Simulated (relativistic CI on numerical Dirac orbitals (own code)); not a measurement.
**One change at a time: Bk65+**

Base calculation: Dirac-Coulomb-Breit CI, orbitals from a KLI potential per configuration, model QED, unscaled Slater integrals.

Configurations in the expansion (outside the closed core [Ar] 3d10): 4s2 4p2, 4s2 4p 4d, 4s 4p3, 4s2 4d2, 4p4, 4s2 4p 4f, 4s 4p2 4d, 4s2 4f2, 4s 4p2 4f, 4p2 4d2, 4s2 4d 4f, 4s 4p 4d2, 4p3 4d, 4p2 4f2, 4s 4p 4d 4f, 4p3 4f. Levels of other configurations are missing.

Variants: (1) Breit term removed. Shifts of the energy above 4s2 4p2 3P_0, in eV, for the lowest level and the first level of each name with at least 55 % of one term (blank where a level changes its place among those of its configuration and J or its character, or is not in the variant):

```tsv
Level	Base	Δ(1)
4s2 4p2 3P_0	0.00	0.00
4s2 4p2 3P_1	410.48	+4.13
4s2 4p2 1D_2	416.69	+4.28
4s2 4p 4d 3F°_2	647.29	+5.29
4s2 4p2 3P_2	832.14	+8.24
4s2 4p2 1S_0	845.84	+8.07
4s 4p3 3D°_3	990.52	+5.26
4s 4p3 3P°_0	998.84	+4.91
4s2 4p 4f 3G_3	999.16	+7.66
4s 4p3 1D°_2	1013.00	+5.31
4s2 4p 4d 3P°_0	1085.97	+8.92
4s2 4p 4d 3F°_4	1149.81	+10.87
4p4 3P_2	1174.05	+2.14
4s2 4p 4d 3D°_3	1176.33	+10.69
4s2 4p 4d 1P°_1	1181.21	+10.54
4s 4p2 4d 5D_0	1208.20	+5.53
4s 4p2 4d 3P_0	1271.13	+6.03
4s 4p2 4d 3G_5	1304.72	+7.92
```

At this charge energies of transitions that change n are usually good to better than 1 %, and those within a shell (Δn = 0) to a few per cent.

Ionisation energy from the two ground configurations alone: base 4942.71 eV; Breit term removed 4952.07 eV. The NIST ASD value (theoretical) is 4940 eV.

LS names give the leading component of a level, which can be under half, so a name can repeat, a term be missing and a line seem to break the LS rules.

Run times: of two timed runs behind this, the shorter needed 1.1 s of wall time and the longer 1.6 s, on one thread (processor not recorded).
